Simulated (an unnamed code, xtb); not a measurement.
Ranking isomers of C5H6O3Si

6 gas-phase structures of C5H6O3Si, from a drawn sample of its isomers (lower ones may exist). Each was relaxed with GFN2-xTB; where two conformers were screened, the lower at r2SCAN-D4/def2-SVP is listed:

A. `O=CC[Si@@H]1C=CC(=O)O1`, a singlet
B. `O=C1C=C(O[SiH3])C(=O)C1`, a singlet
C. `C#CC(=C)O[SiH2]OC=O`, a singlet
D. `O=C1C=COC(O[SiH3])=C1`, a singlet
E. `O=C(O)c1ccc([SiH3])o1`, a singlet
F. `O=C1CC=C1C(=O)O[SiH3]`, a singlet

Question: Which do you expect lowest at r2SCAN-D4/def2-SVP, and how would the others follow?

Answer: Calculated order at r2SCAN-D4/def2-SVP: A (0.0), B (46.8), D (72.8), E (83.3), F (128.5), C (155.1) kJ/mol.

Energies above the lowest of each column, in kJ/mol; the last columns are at B3LYP-D3(BJ)/def2-SVP geometries and were run for some of them only (a dash: not run or not comparable):

| structure | GFN2-xTB | HF/STO-3G | r2SCAN-D4/def2-SVP | B3LYP-D3(BJ)/def2-SVP | CCSD(T)/def2-SVP + ΔMP2/def2-TZVPP |
| --- | --- | --- | --- | --- | --- |
| A | 123.5 | 0.0 | 0.0 | 0.0 | 0.0 |
| B | 21.3 | 54.6 | 46.8 | 45.4 | 72.6 |
| D | 0.0 | 56.6 | 72.8 | 70.8 | 103.1 |
| E | 113.4 | 44.4 | 83.3 | 97.9 | – |
| F | 114.2 | 147.3 | 128.5 | – | – |
| C | 90.4 | 247.8 | 155.1 | – | – |

CCSD(T)/def2-SVP + ΔMP2/def2-TZVPP puts A lowest of those it was run on; GFN2-xTB picks D. Flexible structures stand in one conformer each, not always the lowest. Frequencies (GFN2-xTB) were run for A, B, D alone. The ΔMP2 step shifts differences by up to 14.6 kJ/mol, which makes them less sure. ΔMP2 is the change of the MP2 energy from the smaller to the larger basis.

Over these structures GFN2-xTB departs from r2SCAN-D4/def2-SVP by 53.9 kJ/mol on average once a common shift is removed. The r2SCAN-D4/def2-SVP energy: about 2.4 s on a shared host (unnamed code).

Hardware for the timed runs behind this: 4 threads of Arm Neoverse V2. The machines were shared with other jobs. The unnamed code was a development build.
